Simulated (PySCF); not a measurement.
**Identify the compound**

The spectra below were simulated for a compound C9H8O.

¹H NMR (300 MHz, computed): δ 10.00 (d, 1H), 6.88 (d, 1H), 6.86 (m, 1H), 6.33 (m, 1H), 6.11 (d, 1H), 6.03 (m, 1H), 5.84 (m, 1H), 3.04 (d, 1H).

¹³C{¹H} NMR (computed): δ 197.3 (CH), 157.4 (C), 147.3 (CH), 143.1 (CH), 139.6 (CH), 129.1 (CH2), 127.2 (CH), 100.0 (CH), 84.4 (C).

Theory: shieldings: GIAO PBE0/pcSseg-1, GFN2-xTB structure, in PySCF 2.14 (isolated molecule, one computed conformer, no relativistic terms).

Scale: ¹H (31.72 ppm), ¹³C (186.93 ppm) vs TMS (reference shieldings calculated alike).

Problem. Which candidate is it?
A. C#C[C@@]12CC=C[C@@H]1[C@@H]2C=O
B. C#Cc1cccc(OC)c1
C. C#C/C=C\C(C=C)=C/C=O

Solution. C. 

Rings plus π bonds: 6 (no ring in the answer). 9 carbon signals for 9 carbons: no two carbons are equivalent. Carbon types of the structure: 2 × C, 6 × CH, 1 × CH2, which accounts for all hydrogens. δC 197.3: aldehyde carbonyl carbon; low-lying n→π* states of the double bond to the heteroatom give a large paramagnetic term (-260 ppm). δC 157.4: β carbon of a C=C–C=O unit; conjugation with the carbonyl draws π density from the β position. δC 139.6: α carbon of a C=C–C=O unit; as expected for a trigonal carbon in a double bond. δC 129.1: terminal =CH2 carbon; an sp2 carbon of a C=C bond. δC 84.4: alkyne carbon; sp carbons lie upfield of alkene carbons because the cylindrical π system leaves one tensor component strongly shielded.

The others: C#C[C@@]12CC=C[C@@H]1[C@@H]2C=O has carbons computed at 204.9, 142.2, 136.1, 89.7, 76.6, 48.7, 44.5, 38.8, 30.6; C#Cc1cccc(OC)c1 would give 6 signals for carbon-bound and other non-exchanging H, not 8.

Shifts are as computed. Against solution values, carbons near 30 ppm lie about +3 ppm off and those near 130 ppm about +5 ppm. Of 1211 compounds with measured shifts, 218 miss one by over three times the rms of a fit or turn the order of signals round; such compounds aren't used in these exercises. Multiplicities follow the n + 1 count of equivalent neighbours, as no J values were calculated; m marks all less simple cases, F and P coupling included.

Run times: 3 timed runs behind this (PBE0/pcSseg-1 NMR shielding; inputs of 18 atoms) took 1.8 to 2.4 min of wall time each, on one thread of Intel Xeon at 2.5 GHz. The hosts were shared, so the times are rough.
